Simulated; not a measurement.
CH7O2Si2 (`O[SiH]C[SiH2]O`) radical. Charge 0, multiplicity 2.

```xyz
12

O    -0.245   -2.517   -0.096
Si    0.753   -1.537   -0.984
C     0.236    0.265   -0.891
Si   -0.192    0.802    0.848
O    -0.306    2.440    1.013
H    -1.183   -2.493   -0.291
H     2.093   -1.714   -0.353
H     1.081    0.860   -1.259
H    -0.610    0.455   -1.560
H    -1.481    0.154    1.223
H     0.876    0.396    1.789
H    -1.021    2.889    0.560
```

List the harmonic frequencies (cm⁻¹, unscaled) at PBE0-D4/def2-TZVP. (An estimate is asked.)

Computed: 48, 71, 123, 173, 216, 229, 315, 482, 597, 643, 696, 734, 744, 825, 839, 851, 887, 898, 907, 953, 997, 1042, 1384, 2185, 2194, 2253, 3049, 3106, 3919, 3929.

Is this a minimum?

Yes, all 30 modes are real.

Give the ideal-gas thermochemistry at 298.15 K and 1 bar (rigid rotor, harmonic oscillator; point group C1, symmetry number 1).

Zero-point energy 211.1 kJ/mol; H(298) − E = 236.0 kJ/mol; entropy 385.7 J/(mol·K), of which translation 167.2, rotation 115.1, vibration 97.7, electronic 5.8; G(298) − E = 121.0 kJ/mol. Modes under 100 cm⁻¹ are hindered rotations or soft bends, so the harmonic entropy is rough.

And at 400, 500, 600, 800 and 1000 K?


```json
{"T (K)": "400", "H − E (kJ/mol)": "250.7", "S (J/mol/K)": "427.9", "G − E (kJ/mol)": "79.5"}
{"T (K)": "500", "H − E (kJ/mol)": "267.3", "S (J/mol/K)": "464.9", "G − E (kJ/mol)": "34.8"}
{"T (K)": "600", "H − E (kJ/mol)": "285.6", "S (J/mol/K)": "498.3", "G − E (kJ/mol)": "-13.3"}
{"T (K)": "800", "H − E (kJ/mol)": "325.9", "S (J/mol/K)": "556.0", "G − E (kJ/mol)": "-119.0"}
{"T (K)": "1000", "H − E (kJ/mol)": "369.6", "S (J/mol/K)": "604.8", "G − E (kJ/mol)": "-235.2"}
```

Rotational constants (cm⁻¹)?

0.2655, 0.04676, 0.04234.

Wall-clock times of runs on this molecule (12 atoms): PBE0-D4/def2-TZVP relaxation, 27 s; PBE0-D4/def2-TZVP vibrational analysis, 2.2 min. They ran on one NVIDIA H100 GPU, with 2 threads (processor not recorded). Some GPUs were shared, so the times are rough. The program was a development build.
